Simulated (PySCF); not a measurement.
**Calculated NMR data**

[PySCF 2.14: σ from GIAO-PBE0/pcSseg-1; geometry: GFN2-xTB; equivalent nuclei averaged; single conformer; relativity neglected; gas phase]

Chemical shifts δ = σref − σ; 1H and 13C against TMS, all at this level. Where no couplings were computed, multiplicities follow the n + 1 count of equivalent neighbours, and m marks all less simple cases (inequivalent or close neighbours, rings, F or P nearby). Shifts are as computed. Against solution values, carbons near 30 ppm lie about +3 ppm off and those near 130 ppm about +5 ppm; carbons on Cl a further +6 ppm. Of 1211 compounds with measured shifts, 218 miss one by over three times the rms of a fit or turn the order of signals round; such compounds aren't used in these exercises. Carbons bonded to Cl come out too deshielded.

**1.** `C=CCC(=C)C(C)=O`, C7H10O. 1H NMR (400 MHz, computed): δ 6.76 (br s, 1H), 5.91 (m, 1H), 5.70 (br s, 1H), 5.53 (m, 1H), 5.46 (m, 1H), 3.24 (d, 2H), 2.41 (s, 3H). 13C{1H} NMR (computed): δ 200.5, 150.0, 149.3, 134.9, 124.5, 44.9, 30.7.

**2.** SMILES C/C=C(/C)CCl, C5H9Cl. 1H NMR (400 MHz, computed): δ 5.79 (q, 1H), 4.08 (s, 2H), 1.92 (s, 3H), 1.88 (d, 3H). 13C{1H} NMR (computed): δ 140.4 (C), 135.1 (CH), 47.9 (CH2), 25.7 (CH3), 17.1 (CH3).

**3.** SMILES C=C[C@@H]1[C@H]2CO[C@@H]1C2, C7H10O. 1H NMR (400 MHz, computed): δ 6.30 (m, 1H), 5.57 (m, 1H), 5.46 (m, 1H), 4.12 (m, 1H), 3.98 (m, 1H), 3.97 (m, 1H), 2.59 (m, 1H), 2.43 (m, 1H), 2.29 (m, 1H), 1.58 (m, 1H). 13C{1H} NMR (computed): δ 145.1 (CH), 124.2 (CH2), 86.7 (CH), 73.0 (CH2), 63.5 (CH), 44.7 (CH), 38.4 (CH2).

Cost: 3 timed runs behind this (PBE0/pcSseg-1 NMR shielding; inputs of 15 to 18 atoms) took 16 to 52 s of wall time each, on one thread of Arm Neoverse V1 (where recorded). Some hosts were shared, so the times are rough.
